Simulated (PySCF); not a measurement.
# Computed vibrations of Gd(mal)3

Gd(mal)3 (singlet in the valence; each metal's 4f electrons, 7 of them, lie in its core potential, out of spins and levels). PySCF 2.14.0, RKS PBE0, Gd lcecp-1-SVP with ECP53, O def2-SVP, C def2-SVP, H def2-SVP; non-relativistic Hamiltonian with scalar-relativistic core potentials where named; density fitting; no spin-orbit coupling. Central differences of gradients.

```xyz
25

Gd    0.0000    0.0000    0.0000
O     1.8476   -0.6126    1.2506
O     1.8476    0.6126   -1.2506
C     3.0969   -0.5393    1.1033
C     3.0969    0.5393   -1.1033
C     3.7704    0.0000    0.0000
H     3.7195   -0.9425    1.9275
H     3.7195    0.9425   -1.9275
H     4.8610    0.0000    0.0000
O    -0.3932    1.9064    1.2506
O    -1.4543    1.2937   -1.2506
C    -1.0814    2.9516    1.1033
C    -2.0155    2.4123   -1.1033
C    -1.8852    3.2652    0.0000
H    -1.0435    3.6925    1.9275
H    -2.6760    2.7499   -1.9275
H    -2.4305    4.2097    0.0000
O    -1.4543   -1.2937    1.2506
O    -0.3932   -1.9064   -1.2506
C    -2.0154   -2.4123    1.1033
C    -1.0814   -2.9516   -1.1033
C    -1.8852   -3.2653    0.0000
H    -2.6760   -2.7500    1.9275
H    -1.0435   -3.6925   -1.9275
H    -2.4305   -4.2098    0.0000
```

Run from Python with OMP_NUM_THREADS=8. Where DIIS fails, smearing, a level shift and second-order steps follow.
It took 12 min on 8 threads of Arm Neoverse V1 (shared host).

Question: What are the harmonic wavenumbers and infrared intensities?

Answer: Modes are labelled in D3; negative numbers are unstable modes, those under 60 cm⁻¹ near the noise; a finer grid moves soft modes by up to 10 cm⁻¹.
```json
{"cm⁻¹": "30", "km/mol": "0.3", "symmetry": "e"}
{"cm⁻¹": "30", "km/mol": "0.3", "symmetry": "e"}
{"cm⁻¹": "40", "km/mol": "0.1", "symmetry": "a2"}
{"cm⁻¹": "44", "km/mol": "0.1", "symmetry": "e"}
{"cm⁻¹": "44", "km/mol": "0.1", "symmetry": "e"}
{"cm⁻¹": "48", "km/mol": "0.0", "symmetry": "a1"}
{"cm⁻¹": "112", "km/mol": "5.2", "symmetry": "a2"}
{"cm⁻¹": "146", "km/mol": "9.2", "symmetry": "e"}
{"cm⁻¹": "146", "km/mol": "9.2", "symmetry": "e"}
{"cm⁻¹": "192", "km/mol": "0.0", "symmetry": "a1"}
{"cm⁻¹": "224", "km/mol": "29.8", "symmetry": "e"}
{"cm⁻¹": "224", "km/mol": "29.8", "symmetry": "e"}
{"cm⁻¹": "257", "km/mol": "4.2", "symmetry": "e"}
{"cm⁻¹": "257", "km/mol": "4.2", "symmetry": "e"}
{"cm⁻¹": "261", "km/mol": "0.0", "symmetry": "a1"}
{"cm⁻¹": "264", "km/mol": "1.6", "symmetry": "e"}
{"cm⁻¹": "264", "km/mol": "1.6", "symmetry": "e"}
{"cm⁻¹": "267", "km/mol": "12.9", "symmetry": "a2"}
{"cm⁻¹": "352", "km/mol": "112.8", "symmetry": "e"}
{"cm⁻¹": "352", "km/mol": "112.8", "symmetry": "e"}
{"cm⁻¹": "378", "km/mol": "0.0", "symmetry": "a1"}
{"cm⁻¹": "400", "km/mol": "12.3", "symmetry": "a2"}
{"cm⁻¹": "404", "km/mol": "58.9", "symmetry": "e"}
{"cm⁻¹": "404", "km/mol": "58.9", "symmetry": "e"}
{"cm⁻¹": "502", "km/mol": "67.8", "symmetry": "a2"}
{"cm⁻¹": "503", "km/mol": "10.3", "symmetry": "e"}
{"cm⁻¹": "503", "km/mol": "10.3", "symmetry": "e"}
{"cm⁻¹": "803", "km/mol": "8.3", "symmetry": "a2"}
{"cm⁻¹": "803", "km/mol": "15.7", "symmetry": "e"}
{"cm⁻¹": "803", "km/mol": "15.7", "symmetry": "e"}
{"cm⁻¹": "930", "km/mol": "3.8", "symmetry": "e"}
{"cm⁻¹": "930", "km/mol": "3.8", "symmetry": "e"}
{"cm⁻¹": "930", "km/mol": "0.0", "symmetry": "a1"}
{"cm⁻¹": "1018", "km/mol": "2.2", "symmetry": "a2"}
{"cm⁻¹": "1018", "km/mol": "5.5", "symmetry": "e"}
{"cm⁻¹": "1018", "km/mol": "5.5", "symmetry": "e"}
{"cm⁻¹": "1040", "km/mol": "13.2", "symmetry": "e"}
{"cm⁻¹": "1040", "km/mol": "13.2", "symmetry": "e"}
{"cm⁻¹": "1042", "km/mol": "0.0", "symmetry": "a1"}
{"cm⁻¹": "1054", "km/mol": "0.0", "symmetry": "e"}
{"cm⁻¹": "1054", "km/mol": "0.0", "symmetry": "e"}
{"cm⁻¹": "1054", "km/mol": "0.0", "symmetry": "a1"}
{"cm⁻¹": "1145", "km/mol": "7.0", "symmetry": "a2"}
{"cm⁻¹": "1145", "km/mol": "1.2", "symmetry": "e"}
{"cm⁻¹": "1145", "km/mol": "1.2", "symmetry": "e"}
{"cm⁻¹": "1371", "km/mol": "30.2", "symmetry": "e"}
{"cm⁻¹": "1371", "km/mol": "30.2", "symmetry": "e"}
{"cm⁻¹": "1376", "km/mol": "168.9", "symmetry": "a2"}
{"cm⁻¹": "1417", "km/mol": "189.6", "symmetry": "e"}
{"cm⁻¹": "1417", "km/mol": "189.6", "symmetry": "e"}
{"cm⁻¹": "1420", "km/mol": "0.0", "symmetry": "a1"}
{"cm⁻¹": "1539", "km/mol": "6.1", "symmetry": "e"}
{"cm⁻¹": "1539", "km/mol": "6.1", "symmetry": "e"}
{"cm⁻¹": "1544", "km/mol": "1.2", "symmetry": "a2"}
{"cm⁻¹": "1573", "km/mol": "140.6", "symmetry": "e"}
{"cm⁻¹": "1573", "km/mol": "140.6", "symmetry": "e"}
{"cm⁻¹": "1586", "km/mol": "1152.5", "symmetry": "a2"}
{"cm⁻¹": "1725", "km/mol": "1057.6", "symmetry": "e"}
{"cm⁻¹": "1725", "km/mol": "1057.6", "symmetry": "e"}
{"cm⁻¹": "1750", "km/mol": "0.0", "symmetry": "a1"}
{"cm⁻¹": "3052", "km/mol": "1.6", "symmetry": "e"}
{"cm⁻¹": "3052", "km/mol": "1.6", "symmetry": "e"}
{"cm⁻¹": "3052", "km/mol": "146.5", "symmetry": "e"}
{"cm⁻¹": "3052", "km/mol": "146.5", "symmetry": "e"}
{"cm⁻¹": "3052", "km/mol": "189.2", "symmetry": "a2"}
{"cm⁻¹": "3054", "km/mol": "0.0", "symmetry": "a1"}
{"cm⁻¹": "3242", "km/mol": "0.0", "symmetry": "a1"}
{"cm⁻¹": "3242", "km/mol": "2.7", "symmetry": "e"}
{"cm⁻¹": "3242", "km/mol": "2.7", "symmetry": "e"}
```

Question: Is this a minimum?

Answer: Yes, within the noise of the softest modes. Ideal gas at 298.15 K and 1 bar: S = 603.1 J/(mol K), Cp = 261.5 J/(mol K), H − H(0 K) = 49.4 kJ/mol (rigid rotor, harmonic modes, spin degeneracy alone, that of the 4f electrons in the core included; the modes under 60 cm⁻¹ make these uncertain).

An lcecp potential fixes the number of 4f electrons, so in runs with it no electron can move into or out of that shell.
